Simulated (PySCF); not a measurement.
Sn(tBu)(NMe2)3, SMILES C[N](C)[Sn]([N](C)C)([N](C)C)[C](C)(C)C (C₁₀H₂₇N₃Sn) at its GFN2-xTB optimised geometry (Å):

```
41

C     -0.7230     2.5365     0.4985
N     -1.4844     1.4172     0.0000
C     -2.2296     1.7943    -1.1760
Sn    -0.4798    -0.5109     0.0000
N     -1.1432    -1.4532    -1.8342
C     -1.0341    -2.8928    -1.8737
C     -0.6074    -0.8952    -3.0534
N      1.7635    -0.5109     0.0000
C      2.3570     0.5055    -0.8311
C      2.3946    -0.5334     1.2953
C     -1.6030    -1.4797     1.8155
C     -1.0159    -2.8349     2.1488
C     -1.4581    -0.5184     2.9771
C     -3.0487    -1.5874     1.3813
H     -1.4158     3.3202     0.8214
H     -0.1321     2.2282     1.3599
H     -0.0519     2.9732    -0.2528
H     -2.7218     0.9169    -1.5871
H     -2.9938     2.5227    -0.8859
H     -1.6057     2.2576    -1.9518
H     -1.6360    -3.2636    -2.7088
H     -1.4282    -3.3202    -0.9551
H     -0.0057    -3.2429    -2.0170
H     -1.2210    -1.2355    -3.8933
H      0.4278    -1.2041    -3.2453
H     -0.6543     0.1911    -3.0163
H      1.8210     0.5701    -1.7773
H      2.3689     1.4981    -0.3600
H      3.3938     0.2249    -1.0445
H      2.3821     0.4394     1.8050
H      3.4416    -0.8277     1.1672
H      1.9091    -1.2736     1.9283
H     -1.1026    -3.5223     1.3113
H      0.0339    -2.7567     2.4222
H     -1.5542    -3.2653     2.9956
H     -1.8346     0.4652     2.7076
H     -0.4193    -0.4268     3.2882
H     -2.0345    -0.8849     3.8283
H     -3.6467    -1.9953     2.1981
H     -3.4416    -0.6078     1.1227
H     -3.1547    -2.2425     0.5202
```

Method: CAM-B3LYP/def2-SVP, def2 effective core potentials past Kr (PySCF). The core electrons that the potentials of Sn replace are not part of the density. Cells within 0.4 Å of a nucleus heavier than hydrogen are left out (blank, or x).

Map of the electrostatic potential (hartree/e), clipped to [-0.08, 0.12] on the plane z = 0.0 Å:

```
|33333333333333333333333333333|
|33333333333333333333333333333|
|33333333333333333333333333333|
|33333333333333333333333333333|
|33333333344444443333333333333|
|33333333446679974333333333333|
|33333444458999995433333333333|
|33333455569999995434443333333|
|33333444699999974445554333333|
|33333334799999954458995333333|
|3333222399xx99654459995433333|
|3333222279xx98765469995433333|
|33332221399999996579997443333|
|33333322259999999799998543333|
|33333333489999999999997544333|
|333333345999xx9999xx996443333|
|3333334469999x9999xx974443333|
|33333344589999999899633333333|
|33333455569999996200012333333|
|33334898556999984100012233333|
|33335999555677653211112233333|
|33334797555555543222222233333|
|33334455456654443322222333333|
|33333444456654433333333333333|
|33333344445544333333333333333|
|33333334444444333333333333333|
|33333333444443333333333333333|
|33333333334333333333333333333|
|33333333333333333333333333333|
```
Scale: ten equal steps from -0.068 (start of '0') to 0.120 (end of '9'), in the order '0123456789'; x runs from -5.50 to 5.50, y from -5.50 (bottom) to 5.50 (top).
